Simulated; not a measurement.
Reactions of C₃H₉GeN, SMILES `C=C[N](C)[GeH3]`.

Isolated molecules relaxed with PBE0-D4/def2-TZVP; ΔE leaves out vibrations. CCSD(T)/CBS is the MP2 limit (def2-TZVPP, def2-QZVPP) plus CCSD(T) − MP2 in def2-TZVPP, frozen cores. This one scheme is used for every species, atoms too. For atomizations the MP2-based limit and the directly extrapolated one differ by several kJ/mol either way, and by 10 to 25 for some Ge, Se and Sn compounds, so smaller differences from it don't rank the levels. DFT in def2-TZVPP. B3LYP here is the variant with VWN-RPA as its local correlation; programs differ in this. No spin–orbit coupling; open shells (•) take unrestricted orbitals. Spin–orbit coupling would lower the free atoms: a little for C; clearly for Ge. Bonds to Ge, Se are less sure, by a few kJ/mol each and by 10 to 20 or more in all where they break to atoms, as the def2 sets lack core-valence functions. Scalar relativity is left out up to krypton. One conformer a species, not always the lowest.

```
                                                             reaction  CCSD(T)/CBS(def2) (kJ/mol)
    `C=C[N](C)[GeH3]` + `O[SiH](O)F` → `O[SiH](F)[O][GeH3]` + `C=CNC`                         -26
                                 `C=C[N](C)[GeH3]` → `C=CC[NH][GeH3]`                           ?
                              `C=C[N](C)[GeH3]` → `C[CH](C)[Ge][NH2]`                           ?
`C=C[N](C)[GeH3]` + `CO[SiH](C)Cl` → `CO[SiH](Cl)[GeH3]` + `C=CN(C)C`                          77
       `C=C[N](C)[GeH3]` + `CC1CCCC1` → `CCC1CCCC1` + `C=C[NH][GeH3]`                         -21
                           `C=C[N](C)[GeH3]` → 3 C• + Ge• + 9 H• + N•                           ?
  `C=C[N](C)[GeH3]` + `CB(C)[SeH]` → `C[B]([GeH3])[SeH]` + `C=CN(C)C`                          73
     `C=C[N](C)[GeH3]` + `[SiH3][SeH]` → `[SiH3][Se][GeH3]` + `C=CNC`                         -50
       `C=C[N](C)[GeH3]` + acetic acid → `C=COC(C)=O` + `C[NH][GeH3]`                          48
              `C=C[N](C)[GeH3]` → `C=C[NH][GeH3]` + `[CH2]` (triplet)                         415
```

Fill in the missing values. (An estimate is asked.)

The calculation gave: `C=C[N](C)[GeH3]` → `C=CC[NH][GeH3]`: +2.9 kJ/mol; `C=C[N](C)[GeH3]` → `C[CH](C)[Ge][NH2]`: -111.2 kJ/mol; `C=C[N](C)[GeH3]` → 3 C• + Ge• + 9 H• + N•: +5064.9 kJ/mol.

Largest T1 diagnostic: 0.015, for `CC(=O)O`.

Wall times of runs on species here (3 to 21 atoms): PBE0-D4/def2-TZVPP single point (20 runs), 0.5 to 13 s each on 2 to 8 threads, plus one NVIDIA H100 GPU for 2 of the runs; MP2/def2-QZVPP single point (18 runs), 4.4 to 45 s each on 2 to 8 threads, plus one NVIDIA H100 GPU for 3 of the runs; PBE0-D4/def2-TZVP relaxation (20 runs), 2.4 s to 1.7 min each on 2 to 8 threads, plus one NVIDIA H100 GPU for 3 of the runs; PBE0-D4/def2-TZVP vibrational analysis (16 runs), 1.9 s to 4.9 min each on 2 to 8 threads. They ran on various AMD EPYC, Arm Neoverse and Intel Xeon processors (where recorded). Some hosts and some GPUs were shared, so the times are rough. The program was a development build.
